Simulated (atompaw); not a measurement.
**How hard is this gold (Au) PAW (atompaw) potential?**

atompaw 4.2.0.5 input, output lines left out:

```
Au 79
GGA-PBE scalarrelativistic loggrid 2001 logderivrange -3 5 201
6 6 5 4 0 0
6 0 0
6 1 0
0 0 0
c
c
c
c
c
v
c
c
c
c
v
c
c
v
c
2
2.85 2.26 2.85 1.70
y
-0.55
n
y
1.2
n
y
2.7
n
custom rrkj gramschmidtortho sinc
bessel
2.85
2.85
2.85
2.85
1.60
1.60
```

The pseudo-atom Hamiltonian at the reference potential is diagonalised in spherical Bessel functions j_l(qr) that vanish at 20 bohr, with q² up to the cutoff. All-electron valence levels (Ry): 6s -0.9710, 6p -0.4933, 5d -1.1266.

Task: How do the lowest levels (Ry) of each channel move with the cutoff, and are there ghosts?

Result:

| cutoff (Ry) | s #1 | p #1 | p #2 | d #1 | d #2 | f #1 | f #2 | Σ f·Δε (mRy) |
| --- | --- | --- | --- | --- | --- | --- | --- | --- |
| 8 | -0.9710 | -0.4932 | -0.1406 | -0.4713 | -0.1127 | -0.0482 | 0.0509 | 6553.2 |
| 12 | -0.9710 | -0.4933 | -0.1406 | -0.6950 | -0.1274 | -0.0482 | 0.0509 | 4316.4 |
| 21 | -0.9710 | -0.4933 | -0.1406 | -1.0080 | -0.1413 | -0.0482 | 0.0509 | 1186.0 |
| 30 | -0.9710 | -0.4933 | -0.1406 | -1.1046 | -0.1457 | -0.0482 | 0.0509 | 220.4 |
| 40 | -0.9710 | -0.4933 | -0.1406 | -1.1257 | -0.1471 | -0.0482 | 0.0509 | 9.4 |
| 50 | -0.9710 | -0.4933 | -0.1406 | -1.1261 | -0.1472 | -0.0482 | 0.0509 | 5.6 |
| 70 | -0.9710 | -0.4933 | -0.1406 | -1.1266 | -0.1472 | -0.0482 | 0.0509 | 0.8 |
| 90 | -0.9710 | -0.4933 | -0.1406 | -1.1266 | -0.1472 | -0.0482 | 0.0509 | 0.5 |
| 400 | -0.9710 | -0.4933 | -0.1406 | -1.1266 | -0.1472 | -0.0482 | 0.0509 | 0.0 |

Result: no extra level below or beside the all-electron valence levels (s, p, d, f tested); 10 mRy is reached at 40 Ry and 1 mRy at 70 Ry.

Timing: the atompaw run behind this took 11 s of wall time on one thread (processor not recorded).
